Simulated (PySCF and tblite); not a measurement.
Computed ¹H and ¹³C shifts (ppm) of 4 molecules with 8 carbons each, averaged over conformers at 298.15 K: GIAO WP04/pcSseg-1 (IEF-PCM, chloroform) on PBE0-D3(BJ)/def2-SVP geometries, unscaled, against TMS (¹H), TMS (¹³C) at the same level; H on other atoms than carbon is left out (PySCF, tblite).

P. ¹H: 8.37 (2H), 7.05 (2H), 2.51 (1H), 1.22 (6H) ¹³C: 165.6 (1C), 156.0 (2C), 128.9 (2C), 41.2 (1C), 26.4 (2C)
Q. ¹H: 7.34 (2H), 7.28 (1H), 7.28 (2H), 5.55 (1H), 3.63 (1H), 3.55 (1H) ¹³C: 143.7 (1C), 134.4 (2C), 134.3 (1C), 130.9 (2C), 100.3 (1C), 72.0 (1C)
R. ¹H: 6.77 (2H), 6.55 (2H), 3.69 (6H) ¹³C: 156.2 (2C), 126.1 (2C), 116.1 (2C), 56.9 (2C)
S. ¹H: 7.38 (2H), 7.21 (2H), 7.14 (1H), 3.61 (2H), 2.25 (3H) ¹³C: 148.7 (1C), 134.0 (2C), 133.9 (2C), 132.6 (1C), 58.2 (1C), 38.0 (1C)

The molecules:
1. PhCHFCH2OH, C₈H₉FO, SMILES OC[C@@H](F)c1ccccc1
2. 1,2‐dimethoxybenzene, C₈H₁₀O₂, SMILES COc1ccccc1OC
3. C₈H₁₁N, SMILES CC(C)c1ccncc1
4. C8H11N, SMILES CNCc1ccccc1

Problem. Which spectrum belongs to which molecule?

Solution. P is 3; Q is 1; R is 2; S is 4.

Assigned:
1. [OH:1][CH2:2][C@@H:3]([F:4])[c:5]1[cH:6][cH:7][cH:8][cH:9][cH:10]1: ¹³C: 143.7 (C5), 134.4 (C7/C9), 134.3 (C8), 130.9 (C6/C10), 100.3 (C3), 72.0 (C2) ppm.
2. [CH3:1][O:2][c:3]1[cH:4][cH:5][cH:6][cH:7][c:8]1[O:9][CH3:10]: ¹³C: 156.2 (C3/C8), 126.1 (C5/C6), 116.1 (C4/C7), 56.9 (C1/C10) ppm.
3. [CH3:1][CH:2]([CH3:3])[c:4]1[cH:5][cH:6][n:7][cH:8][cH:9]1: ¹³C: 165.6 (C4), 156.0 (C6/C8), 128.9 (C5/C9), 41.2 (C2), 26.4 (C1/C3) ppm.
4. [CH3:1][NH:2][CH2:3][c:4]1[cH:5][cH:6][cH:7][cH:8][cH:9]1: ¹³C: 148.7 (C4), 134.0 (C5/C9), 133.9 (C6/C8), 132.6 (C7), 58.2 (C3), 38.0 (C1) ppm.

Unscaled shifts at such levels can be off by 15 ppm or more for ¹³C and 0.8 ppm for ¹H.

For scale, the study of OC[C@@H](F)c1ccccc1 took 13 min on 1 thread of Arm Neoverse V2, shared host (rough), launched as `OMP_NUM_THREADS=1 python ens_run.py task.json out`.
